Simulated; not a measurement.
Results of a calculation; reference values are marked as such.
Fe3+, 23 electrons, occupied as [Ar] 3d5 (the NIST ground configuration).

Level of theory: scalar-relativistic Kohn-Sham, PBE, spin-unpolarised, spherical densities, finite nucleus; Fermi nuclear charge, rms radius 3.7377 fm (a radial shooting solver on a logarithmic mesh with Libxc functionals).

Energy parts (eV):
total: -34565.854
kinetic: 34981.450
electron-nucleus: -81800.191
Hartree: 13737.634
exchange-correlation: -1484.747

Orbitals (lengths in bohr, moments of r in powers of bohr; r(90%) holds 90 % of the orbital's charge):
[
 {"orbital": "1s", "occ.": "2", "eigenvalue (eV)": "-7036.925", "r(90%)": "0.104", "<r>": "0.05846"},
 {"orbital": "2s", "occ.": "2", "eigenvalue (eV)": "-857.9263", "r(90%)": "0.414", "<r>": "0.2669"},
 {"orbital": "2p", "occ.": "6", "eigenvalue (eV)": "-736.6421", "r(90%)": "0.386", "<r>": "0.2355"},
 {"orbital": "3s", "occ.": "2", "eigenvalue (eV)": "-131.1683", "r(90%)": "1.20", "<r>": "0.8042"},
 {"orbital": "3p", "occ.": "6", "eigenvalue (eV)": "-96.9612", "r(90%)": "1.30", "<r>": "0.8449"},
 {"orbital": "3d", "occ.": "5", "eigenvalue (eV)": "-43.2152", "r(90%)": "1.66", "<r>": "0.9894"}
]

The highest occupied level is 3d at -43.215 eV. The density falls to 0.001 e/bohr^3 at r = 2.75 bohr. Summed over all electrons, <r^2> = 13.27 bohr^2, which gives a Langevin (diamagnetic) susceptibility term of -10.5 x 10^-6 cm^3/mol.

Cost: the calculation behind this needed 0.07 s of wall time on one thread of Arm Neoverse V2. The host was shared with other jobs.
